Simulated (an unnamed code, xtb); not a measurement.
## C4H2ClF3: which of two isomers lies lower

Structure a is `C#C[C@H](Cl)C(F)(F)F`, a singlet and structure b is `C=C(Cl)C(F)=C(F)F`, a singlet. Both are isolated molecules in the gas phase, relaxed with PBE0-D3(BJ)/def2-SVP; the shapes shown needn't be the lowest conformers.

a (Å):

| atom | x (Å) | y (Å) | z (Å) |
| --- | --- | --- | --- |
| C | -1.6593 | 0.2565 | 1.7094 |
| C | -0.7656 | 0.5982 | 0.9712 |
| C | 0.2987 | 1.0015 | 0.0734 |
| C | 0.1751 | 2.4706 | -0.3477 |
| Cl | 1.9090 | 0.7309 | 0.8051 |
| F | 1.1385 | 2.7928 | -1.2032 |
| F | -0.9960 | 2.6532 | -0.9567 |
| F | 0.2407 | 3.2914 | 0.6893 |
| H | -2.4530 | -0.0447 | 2.3689 |
| H | 0.2658 | 0.4073 | -0.8527 |

b (Å):

```yaml
atoms:
  - { symbol: C, position_ang: [-0.3412, -0.4631, 0.1542] }
  - { symbol: C, position_ang: [-0.0915, 0.7247, 0.7185] }
  - { symbol: C, position_ang: [-0.2751, 1.9760, -0.0077] }
  - { symbol: C, position_ang: [-0.0796, 3.2436, 0.3924] }
  - { symbol: Cl, position_ang: [0.4670, 0.8249, 2.3539] }
  - { symbol: F, position_ang: [-0.7054, 1.8233, -1.2646] }
  - { symbol: F, position_ang: [-0.2974, 4.2573, -0.4010] }
  - { symbol: F, position_ang: [0.3332, 3.6233, 1.5662] }
  - { symbol: H, position_ang: [-0.6928, -0.5124, -0.8766] }
  - { symbol: H, position_ang: [-0.1966, -1.3862, 0.7155] }
```

Quicker runs give these differences E(b) − E(a): GFN2-xTB −23.3 kJ/mol; HF/STO-3G +6.0 kJ/mol (at GFN2-xTB geometries); r2SCAN-D4/def2-SVP −5.0 kJ/mol (at GFN2-xTB geometries).

**Question.** Estimate which is lower in electronic energy at CCSD(T)/def2-SVP + ΔMP2/def2-TZVPP, and by roughly how much.

**Answer.** The CCSD(T)/def2-SVP + ΔMP2/def2-TZVPP calculation puts structure a lower, by 25.1 kJ/mol.

How the difference moves with the method:

```
                             level              geometry  E(b) − E(a) (kJ/mol)  departure from the last row (kJ/mol)  job, with rough time for the two
                          GFN2-xTB              GFN2-xTB                   −23.3                                 −48.5                      optimisation
                         HF/STO-3G              GFN2-xTB                    +6.0                                 −19.1              single point, 0.85 s
                r2SCAN-D4/def2-SVP              GFN2-xTB                    −5.0                                 −30.1               single point, 6.3 s
              PBE0-D3(BJ)/def2-SVP  PBE0-D3(BJ)/def2-SVP                    −3.0                                 −28.1                optimisation, 48 s
                       HF/def2-SVP  PBE0-D3(BJ)/def2-SVP                   +46.3                                 +21.1           part of the CCSD(T) run
                      MP2/def2-SVP  PBE0-D3(BJ)/def2-SVP                   +46.2                                 +21.1           part of the CCSD(T) run
                  CCSD(T)/def2-SVP  PBE0-D3(BJ)/def2-SVP                   +31.7                                  +6.5                      single point
CCSD(T)/def2-SVP + ΔMP2/def2-TZVPP  PBE0-D3(BJ)/def2-SVP                   +25.1                                                      single point, 72 s
```

As drawn, b has 2 C=C in place of 1 C≡C, 1 C–C.

GFN2-xTB, r2SCAN-D4/def2-SVP, PBE0-D3(BJ)/def2-SVP put the two in the other order. The largest departure from CCSD(T)/def2-SVP + ΔMP2/def2-TZVPP is that of GFN2-xTB, 48.5 kJ/mol. The last row adds to CCSD(T) the change of the MP2 difference between the two basis sets, here −6.5 kJ/mol.

With thermal terms from frequencies at re-optimised GFN2-xTB minima (ideal gas, soft modes damped towards free rotors, one conformer each, 298.15 K, 1 atm): the zero-point term adds +2.6 kJ/mol; ΔH is +27.3 and ΔG +28.4 kJ/mol.

The correlated steps freeze 12 core orbitals. Mirror images aren't counted in ΔG. Codes used: unnamed code, xtb 6.7.1; the last row on 2 threads of Intel(R) Xeon(R) Platinum 8488C (Sapphire Rapids) on a shared host.
